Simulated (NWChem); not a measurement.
Molecule: C$_{2}$H$_{10}$AlN; SMILES of its parts N.[CH3][AlH][CH3]

```xyz
14

Al     0.2240     0.0004    -0.4999
H     -0.0125     0.0005    -2.1065
C      0.8263     1.7083     0.3294
H      0.2708     2.5989    -0.0389
H      1.8969     1.9008     0.0976
H      0.7494     1.7053     1.4395
C      0.8333    -1.7054     0.3283
H      1.9045    -1.8938     0.0957
H      0.2810    -2.5980    -0.0400
H      0.7571    -1.7031     1.4384
N     -1.7967    -0.0039     0.0730
H     -2.2890    -0.8328    -0.2893
H     -2.2925     0.8232    -0.2889
H     -1.9143    -0.0042     1.0965
```
Atoms are numbered in this order, from 1.

Results from NWChem. Geometry optimised at PBE-D3(BJ)/def2-SVP; all other runs use it. Pople sets run with spherical d functions. No frequency run checked for a minimum. Vzz has the sign of the potential's second derivative.

| quantity | level | value |
|---|---|---|
| Vzz Al1 (a.u.) | B3LYP/def2-SVP | 0.746 |
| isotropic polarisability (bohr³) at 589 nm | B3LYP/6-31G* | 55.7 |
| charge (e), ESP C3 | B3LYP/def2-SVP | ___ |
| highest occupied level (eV) | M05-2X/def2-SVP | ___ |
| dipole (D) | PBE-D3(BJ)/def2-SVP | 5.23 |

### Question
What belongs in the gaps?

### Answer

- charge (e), ESP C3, value: -0.33
- highest occupied level (eV), value: -8.07
